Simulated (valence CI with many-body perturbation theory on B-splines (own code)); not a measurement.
**Rg CV: E2, M1, M2 decay**

Method: valence CI with perturbative core correlation (CI+MBPT): five valence electrons over a frozen Dirac-Fock core [He], a basis of 11 s, 11 p, 10 d, 8 f, 5 g, 2 h functions for each j, with the one-electron correlation potential Σ1, the two-electron term Σ2, the three-electron term Σ3, Breit, model QED; selected CI, second order for the rest, scaled by the run's own slope (own B-spline code, finite nucleus).

The last digits are not significant, and no measured levels were compared; by estimate large intervals hold to a few tenths of a per cent, small ones and those within an open d or f shell to about a per cent. Among the levels kept, up to 5000 cm⁻¹ of a level comes from second order outside the variational space, and about a tenth of that is noise between levels of different J, which matters for small intervals. The start configuration was taken from a lighter ion of the sequence.

Lines 1 to 50 of 100 in falling wavelength, among levels below 2693.0 Ry, chosen from the decays that carry over 1 % of a level's rate. Wavelengths and rates use the calculated energies. Electric multipoles are in the length gauge, E1 and E2 with the static RPA response of the core. Weak lines are less certain than strong ones. Lines between different terms over intervals too small for the method are left out, as are lines whose strength nearly cancels. The highest levels of a list are the least certain.

Levels are named by their leading jj configuration (3d3/2^4 stands for four electrons in 3d with j = 3/2), which in mixed levels can hold well under half, so a name can repeat and another be missing. Letters in brackets count levels of one name in rising energy.

```csv
λ vac (nm),Upper,Lower,Type,A (s⁻¹),Branch %
0.3040,(2s 2p1/2^2 2p3/2 3d5/2) J=9/2,(2s 2p1/2^2 2p3/2 3s) J=5/2,E2,9.82e+10,2.4
0.3033,(2s^2 2p1/2 2p3/2 3d5/2) J=9/2,(2s^2 2p1/2 2p3/2 3s) J=5/2,E2,9.94e+10,2.0
0.2348,(2s^2 2p1/2^2 6h11/2) J=11/2,(2s^2 2p1/2^2 4f7/2) J=7/2,E2,3.95e+12,1.9
0.2301,(2s^2 2p1/2^2 6h9/2) J=9/2,(2s^2 2p1/2^2 4f5/2) J=5/2,E2,3.82e+12,1.8
0.1172,(2s^2 2p1/2 2p3/2^2) J=3/2,(2s^2 2p1/2^2 2p3/2) J=3/2,M1,9.05e+12,98.8
0.1172,(2s^2 2p1/2 2p3/2^2) J=3/2,(2s^2 2p1/2^2 2p3/2) J=3/2,E2,1.06e+11,1.2
0.1171,(2s^2 2p1/2 2p3/2^2) J=5/2,(2s^2 2p1/2^2 2p3/2) J=3/2,M1,1.49e+12,80.3
0.1171,(2s^2 2p1/2 2p3/2^2) J=5/2,(2s^2 2p1/2^2 2p3/2) J=3/2,E2,3.68e+11,19.7
0.1168,(2s^2 2p1/2 2p3/2 3p3/2) J=5/2 [a],(2s^2 2p1/2^2 3p3/2) J=3/2,M1,5.62e+12,3.5
0.1167,(2s^2 2p1/2 2p3/2 3p3/2) J=1/2 [a],(2s^2 2p1/2^2 3p3/2) J=3/2,M1,4.17e+12,2.6
0.1167,(2s^2 2p1/2 2p3/2 3p1/2) J=1/2,(2s^2 2p1/2^2 3p1/2) J=1/2,M1,6.10e+12,22.9
0.1167,(2s^2 2p1/2 2p3/2 3p3/2) J=3/2 [a],(2s^2 2p1/2^2 3p3/2) J=3/2,M1,2.14e+12,1.3
0.1167,(2s^2 2p1/2 2p3/2 3p1/2) J=3/2 [a],(2s^2 2p1/2^2 3p1/2) J=1/2,M1,4.13e+12,14.9
0.1167,(2s^2 2p1/2 2p3/2 3d5/2) J=7/2 [a],(2s^2 2p1/2^2 3d5/2) J=5/2,M1,5.42e+12,7.6
0.1166,(2s^2 2p1/2 2p3/2 3d5/2) J=9/2,(2s^2 2p1/2^2 3d5/2) J=5/2,E2,1.92e+11,3.8
0.1164,(2s^2 2p3/2^3) J=3/2,(2s^2 2p1/2 2p3/2^2) J=1/2,M1,2.29e+12,8.5
0.1161,(2s^2 2p1/2 2p3/2 3p3/2) J=3/2 [b],(2s^2 2p1/2^2 3p3/2) J=3/2,M1,3.99e+12,2.5
0.1158,(2s^2 2p1/2 2p3/2^2) J=1/2,(2s^2 2p1/2^2 2p3/2) J=3/2,M1,4.63e+12,94.4
0.1158,(2s^2 2p1/2 2p3/2^2) J=1/2,(2s^2 2p1/2^2 2p3/2) J=3/2,E2,2.77e+11,5.6
0.1156,(2s^2 2p1/2 2p3/2 3p3/2) J=1/2 [b],(2s^2 2p1/2^2 3p3/2) J=3/2,M1,1.93e+12,1.0
0.1154,(2s^2 2p1/2 2p3/2 3p1/2) J=3/2 [b],(2s^2 2p1/2^2 3p1/2) J=1/2,M1,2.09e+12,3.4
0.1152,(2s^2 2p3/2^3) J=3/2,(2s^2 2p1/2 2p3/2^2) J=5/2,M1,2.36e+12,8.8
0.1152,(2s^2 2p3/2^3) J=3/2,(2s^2 2p1/2 2p3/2^2) J=5/2,E2,5.94e+11,2.2
0.1150,(2s^2 2p3/2^3) J=3/2,(2s^2 2p1/2 2p3/2^2) J=3/2,M1,9.35e+12,34.8
0.1131,(2s^2 2p1/2^2 5g9/2) J=9/2,(2s^2 2p1/2^2 3d5/2) J=5/2,E2,1.47e+13,2.8
0.1110,(2s 2p1/2^2 2p3/2 3d5/2) J=9/2,(2s^2 2p1/2^2 3d5/2) J=5/2,M2,5.57e+10,1.3
0.1096,(2s^2 2p1/2^2 4f5/2) J=5/2,(2s^2 2p1/2^2 3p1/2) J=1/2,E2,1.95e+13,1.1
0.1073,(2s^2 2p1/2^2 5g7/2) J=7/2,(2s^2 2p1/2^2 3d3/2) J=3/2,E2,1.39e+13,2.5
0.09687,(2s^2 2p1/2^2 6g9/2) J=9/2,(2s^2 2p1/2^2 3d5/2) J=5/2,E2,1.08e+13,3.4
0.09245,(2s^2 2p1/2^2 6g7/2) J=7/2,(2s^2 2p1/2^2 3d3/2) J=3/2,E2,1.03e+13,3.2
0.06579,(2s^2 2p1/2 2p3/2 3p1/2) J=1/2,(2s^2 2p1/2 2p3/2^2) J=1/2,M1,1.54e+12,5.8
0.06578,(2s^2 2p1/2 2p3/2 3p1/2) J=3/2 [a],(2s^2 2p1/2 2p3/2^2) J=1/2,E2,2.19e+12,7.9
0.06578,(2s^2 2p1/2 2p3/2 3p1/2) J=3/2 [a],(2s^2 2p1/2 2p3/2^2) J=1/2,M1,8.89e+11,3.2
0.06576,(2s^2 2p1/2 2p3/2 3p1/2) J=5/2,(2s^2 2p1/2 2p3/2^2) J=1/2,E2,5.17e+12,18.7
0.06551,(2s^2 2p1/2^2 3p1/2) J=1/2,(2s^2 2p1/2^2 2p3/2) J=3/2,E2,2.65e+13,85.0
0.06551,(2s^2 2p1/2^2 3p1/2) J=1/2,(2s^2 2p1/2^2 2p3/2) J=3/2,M1,4.61e+12,14.8
0.06539,(2s^2 2p1/2 2p3/2 3p1/2) J=1/2,(2s^2 2p1/2 2p3/2^2) J=5/2,E2,5.36e+12,20.1
0.06539,(2s^2 2p1/2 2p3/2 3p1/2) J=3/2 [a],(2s^2 2p1/2 2p3/2^2) J=5/2,M1,3.02e+12,10.9
0.06539,(2s^2 2p1/2 2p3/2 3p1/2) J=3/2 [a],(2s^2 2p1/2 2p3/2^2) J=5/2,E2,6.13e+11,2.2
0.06537,(2s^2 2p1/2 2p3/2 3p1/2) J=5/2,(2s^2 2p1/2 2p3/2^2) J=5/2,E2,1.49e+13,53.9
0.06537,(2s^2 2p1/2 2p3/2 3p1/2) J=5/2,(2s^2 2p1/2 2p3/2^2) J=5/2,M1,2.19e+12,7.9
0.06536,(2s^2 2p1/2 2p3/2 3p1/2) J=3/2 [b],(2s^2 2p1/2 2p3/2^2) J=1/2,E2,2.95e+12,4.8
0.06536,(2s^2 2p1/2 2p3/2 3p1/2) J=3/2 [b],(2s^2 2p1/2 2p3/2^2) J=1/2,M1,6.27e+11,1.0
0.06535,(2s^2 2p1/2 2p3/2 3p1/2) J=1/2,(2s^2 2p1/2 2p3/2^2) J=3/2,E2,8.04e+12,30.1
0.06535,(2s^2 2p1/2 2p3/2 3p1/2) J=1/2,(2s^2 2p1/2 2p3/2^2) J=3/2,M1,3.92e+12,14.7
0.06535,(2s^2 2p1/2 2p3/2 3p1/2) J=3/2 [a],(2s^2 2p1/2 2p3/2^2) J=3/2,E2,1.50e+13,54.2
0.06533,(2s^2 2p1/2 2p3/2 3p1/2) J=5/2,(2s^2 2p1/2 2p3/2^2) J=3/2,E2,3.73e+12,13.5
0.06498,(2s^2 2p1/2 2p3/2 3p1/2) J=3/2 [b],(2s^2 2p1/2 2p3/2^2) J=5/2,E2,1.43e+13,23.0
0.06498,(2s^2 2p1/2 2p3/2 3p1/2) J=3/2 [b],(2s^2 2p1/2 2p3/2^2) J=5/2,M1,7.05e+11,1.1
0.06494,(2s^2 2p1/2 2p3/2 3p1/2) J=3/2 [b],(2s^2 2p1/2 2p3/2^2) J=3/2,M1,2.18e+12,3.5
```

Cost: the run behind this took 84 s of wall time on one thread of Arm Neoverse V1. The host was shared, so the time is rough.
